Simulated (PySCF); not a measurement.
Choosing a molecule for a target property.

All species are isolated and taken at one optimised geometry, non-relativistic unless stated. Electronic properties by PySCF.

The conformers computed, where there is a choice (atom-mapped SMILES and torsion angles):
- `[CH3:1][Si@@H:2]([F:3])[N:4]=[C:5]=[O:6]`: C1–Si2–N4–C5 62°
- `[CH2:1]=[CH:2][PH:3][CH3:4]`: C1–C2–P3–C4 121°
- `[CH3:1][CH:2]([CH3:3])[CH2:4][CH2:5][C:6](=[O:7])[F:8]`: C1–C2–C4–C5 173°, C2–C4–C5–C6 -173°, C4–C5–C6–O7 1°
- `[CH2:1]=[C:2]([CH3:3])[Si@H:4]([Cl:5])[CH2:6][CH:7]1[CH2:8][CH2:9]1`: C1–C2–Si4–Cl5 31°, C2–Si4–C6–C7 -62°, Si4–C6–C7–C8 154°

The conformers of `CO[C@@H]1OC[C@H](CC(F)F)O1`, `C=C(CCl)[C@@H]1CCC[SiH2]1` and `C#C[C@@]12CCCC[C@@H]1C2` aren't listed.

Question: Wanted: smallest rotational constant between 0.7 GHz and 2 GHz (GFN2-xTB) and dipole moment below 2.6 D (PBE0/pcSseg-1), at GFN2-xTB geometries. Which candidate meets both?
A. `c1cc(c(cp1)C)C`
B. `CC(C)CCC(=O)F`
C. `C[Si@@H](F)N=C=O`
D. `C=C(C)[Si@H](Cl)CC1CC1`
E. `C=CPC`

Answer: A. Computed values:
```csv
species,smallest rotational constant,dipole moment
C=C(C)[Si@H](Cl)CC1CC1,0.585 GHz,2.20 D
CC(C)CCC(=O)F,0.770 GHz,3.25 D
c1cc(c(cp1)C)C,1.019 GHz,2.52 D
C[Si@@H](F)N=C=O,1.306 GHz,2.76 D
C=CPC,3.110 GHz,1.22 D
```

Question: Wanted: HOMO energy between -8.3 eV and -7.3 eV (PBE0/pcSseg-1) and HOMO–LUMO gap above 8.5 eV (PBE0/pcSseg-1), at GFN2-xTB geometries. Which candidate meets both?
A. `C=C(C)[Si@H](Cl)CC1CC1`
B. `C[Si@@H](F)N=C=O`
C. `C#C[C@@]12CCCC[C@@H]1C2`
D. `C=CPC`
E. `C=C(CCl)[C@@H]1CCC[SiH2]1`
F. `CC(C)CCC(=O)F`
G. `CO[C@@H]1OC[C@H](CC(F)F)O1`

Answer: G. Computed values:
```csv
species,HOMO energy,HOMO–LUMO gap
CC(C)CCC(=O)F,-8.98 eV,8.67 eV
C[Si@@H](F)N=C=O,-8.77 eV,9.02 eV
CO[C@@H]1OC[C@H](CC(F)F)O1,-7.89 eV,9.30 eV
C=C(C)[Si@H](Cl)CC1CC1,-7.44 eV,7.12 eV
C=C(CCl)[C@@H]1CCC[SiH2]1,-7.15 eV,6.96 eV
C#C[C@@]12CCCC[C@@H]1C2,-6.97 eV,8.24 eV
C=CPC,-6.65 eV,6.52 eV
```

Time and hardware: 8 timed runs behind this (PBE0/pcSseg-1 NMR shielding; inputs of 10 to 22 atoms) took 6.8 s to 1.8 min of wall time each (median 39 s), on one thread of various Arm Neoverse processors (where recorded). Some hosts were shared with other jobs, which can slow a run.
